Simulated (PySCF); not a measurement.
Positional isomers: silole chloro. Gas-phase values, no solvent. Strings in code marks are SMILES.

The LUMO from two functionals at the same geometries (B3LYP-D3(BJ)/def2-TZVP), both in PySCF: PBE-D3(BJ)/def2-TZVP and B3LYP-D3(BJ)/def2-TZVP. B3LYP has the VWN-RPA correlation part, as in Gaussian. 

| species | PBE-D3(BJ)/def2-TZVP (eV) | B3LYP-D3(BJ)/def2-TZVP (eV) |
|---|---|---|
| `[SiH2]1C(Cl)=CC=C1` | -2.68 | -1.98 |
| `ClC1=C[SiH2]C=C1` | -2.69 | -1.98 |
| `Cl[SiH]1C=CC=C1` | -2.89 | -2.15 |

Over these rows, drawn at random from the members with no instability flagged (it was tested for open shells, ions and some series alone), PBE minus B3LYP-D3(BJ): mean -0.72 eV, from -0.74 eV to -0.70 eV.
